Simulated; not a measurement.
Values are calculated unless marked as measured or tabulated.
Species: Es I. Configuration: [Rn] 5f11 7s2.

Code: a radial shooting solver on a logarithmic mesh with Libxc functionals. Model: Dirac Kohn-Sham, PBEsol, spin-unpolarised, spherical densities, point nucleus; open shells fill j = l - 1/2 first.

Energy parts (Ry):
total: -67998.2391
kinetic: 87506.0359
electron-nucleus: -179509.1878
Hartree: 25090.0440
exchange-correlation: -1085.1311

Orbitals (lengths in bohr, moments of r in powers of bohr; r(90%) holds 90 % of the orbital's charge):
| orbital | occ. | eigenvalue (Ry) | <r^4> | <1/r> | r(90%) | <r> |
|---|---|---|---|---|---|---|
| 1s1/2 | 2 | -10211.04 | 1.304e-07 | 141.9 | 0.0227 | 0.01217 |
| 2s1/2 | 2 | -1962.021 | 0.00001701 | 36.47 | 0.0800 | 0.05022 |
| 2p1/2 | 2 | -1895.266 | 9.518e-06 | 36.28 | 0.0688 | 0.04024 |
| 2p3/2 | 4 | -1486.990 | 0.00002061 | 24.82 | 0.0838 | 0.05149 |
| 3s1/2 | 2 | -506.4244 | 0.0006049 | 13.11 | 0.194 | 0.1313 |
| 3p1/2 | 2 | -476.2758 | 0.0005067 | 12.98 | 0.187 | 0.1229 |
| 3p3/2 | 4 | -380.3877 | 0.0008873 | 9.938 | 0.214 | 0.1430 |
| 3d3/2 | 4 | -334.4557 | 0.0005505 | 9.843 | 0.191 | 0.1227 |
| 3d5/2 | 6 | -315.9190 | 0.0006425 | 9.282 | 0.198 | 0.1285 |
| 4s1/2 | 2 | -134.2433 | 0.01185 | 5.620 | 0.406 | 0.2836 |
| 4p1/2 | 2 | -120.4151 | 0.01186 | 5.498 | 0.407 | 0.2808 |
| 4p3/2 | 4 | -94.49683 | 0.01950 | 4.454 | 0.461 | 0.3194 |
| 4d3/2 | 4 | -73.06954 | 0.01959 | 4.281 | 0.463 | 0.3133 |
| 4d5/2 | 6 | -68.45119 | 0.02234 | 4.083 | 0.479 | 0.3244 |
| 4f5/2 | 6 | -40.20713 | 0.02108 | 3.843 | 0.473 | 0.3076 |
| 4f7/2 | 8 | -38.93265 | 0.02243 | 3.769 | 0.480 | 0.3129 |
| 5s1/2 | 2 | -30.65631 | 0.1950 | 2.545 | 0.815 | 0.5778 |
| 5p1/2 | 2 | -25.00728 | 0.2268 | 2.429 | 0.847 | 0.5962 |
| 5p3/2 | 4 | -18.34385 | 0.3789 | 2.029 | 0.963 | 0.6776 |
| 5d3/2 | 4 | -10.18448 | 0.5917 | 1.809 | 1.08 | 0.7429 |
| 5d5/2 | 6 | -9.19917 | 0.6886 | 1.729 | 1.12 | 0.7710 |
| 5f5/2 | 6 | -0.38775 | 6.956 | 1.188 | 1.86 | 1.144 |
| 5f7/2 | 5 | -0.25744 | 9.621 | 1.144 | 1.96 | 1.197 |
| 6s1/2 | 2 | -4.24845 | 4.867 | 1.054 | 1.82 | 1.279 |
| 6p1/2 | 2 | -2.58951 | 8.115 | 0.9299 | 2.07 | 1.432 |
| 6p3/2 | 4 | -1.57839 | 17.67 | 0.7506 | 2.52 | 1.721 |
| 7s1/2 | 2 | -0.29788 | 469.8 | 0.3232 | 5.74 | 3.871 |

The highest occupied level is 5f7/2 at -3.503 eV. Summed over all electrons, <r^2> = 89.08 bohr^2, which gives a Langevin (diamagnetic) susceptibility term of -70.5 x 10^-6 cm^3/mol. The density falls to 0.001 e/bohr^3 at r = 5.04 bohr.

The run behind this took 0.23 s (wall time) on one thread (processor not recorded).
